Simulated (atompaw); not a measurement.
## uranium (U) PAW (atompaw): all-electron and pseudo phase curves

```
Element                 : U
Generator               : atompaw 4.2.0.5
Type                    : PAW
Functional              : PBEsol
Relativity              : scalar-relativistic
Frozen core             : [Xe] 4f14 5d10
Valence charge          : 14
Reference configuration : 5f3 6s2 6p6 6d1 7s1.75 7p0 (charge +0.25)
Partial waves           : 6s (bound); 7s (bound); 6p (bound); 7p (bound, empty); 6d (bound); 6d channel at 0.05 Ry; 5f (bound); 5f channel at 1.65 Ry
Local potential         : ultrasoft scheme with l = 4 at 1 Ry, radius 2.25 bohr
Core correction         : smooth core density matched at 2.50 bohr
Augmentation charge     : sinc compensation charge, radius 2.45 bohr; PAW radius 3.00 bohr; waves and projectors: bloechl
```

The phase is arctan(r·u′/u) with u = r·R(r), unwrapped; energies in Ry, scanned from -6 to 5 Ry. A pole is an energy at which the radial function vanishes at the test radius. The pseudo phase is shifted by a multiple of π to meet the all-electron one at the reference energy, and phase errors are pseudo minus all-electron; the curves can meet again beyond the range given. Levels narrower than the energy grid can be missing from the lists of poles.

```csv
channel,radius (bohr),reference energy (Ry),"poles, all-electron","poles, pseudo",unbroken range about the reference energy with phases within 0.05 rad,phase error 1 Ry above the reference energy (rad)
s,3.01,-0.40,"-3.56, 2.42","-3.56, 1.42, 3.50",below 0.9,-0.037
p,3.01,-0.15,"-1.57, 4.22","-1.57, 3.39",below 1.1,-0.014
d,3.01,-0.27,0.79,0.82,below 2.0,+0.006
f,3.01,-0.35,"-0.23, 3.86","-0.23, 4.00",the whole range,+0.002
```

Phases in the p channel:

| E (Ry) | all-electron | pseudo |
| --- | --- | --- |
| -6.00 | 1.421 | 1.421 |
| -5.52 | 1.413 | 1.413 |
| -5.04 | 1.403 | 1.403 |
| -4.56 | 1.391 | 1.391 |
| -4.08 | 1.375 | 1.375 |
| -3.60 | 1.353 | 1.353 |
| -3.12 | 1.318 | 1.318 |
| -2.64 | 1.246 | 1.245 |
| -2.16 | 0.884 | 0.883 |
| -1.68 | -1.485 | -1.485 |
| -1.20 | -1.697 | -1.698 |
| -0.72 | -1.784 | -1.784 |
| -0.24 | -1.871 | -1.871 |
| 0.24 | -2.006 | -2.007 |
| 0.72 | -2.315 | -2.322 |
| 1.20 | -3.230 | -3.287 |
| 1.68 | -4.125 | -4.178 |
| 2.16 | -4.423 | -4.465 |
| 2.64 | -4.549 | -4.592 |
| 3.12 | -4.620 | -4.673 |
| 3.60 | -4.667 | -4.746 |
| 4.08 | -4.703 | -4.853 |
| 4.56 | -4.734 | -5.314 |

Timing: the atompaw run behind this needed 13 s of wall time on one thread (processor not recorded).
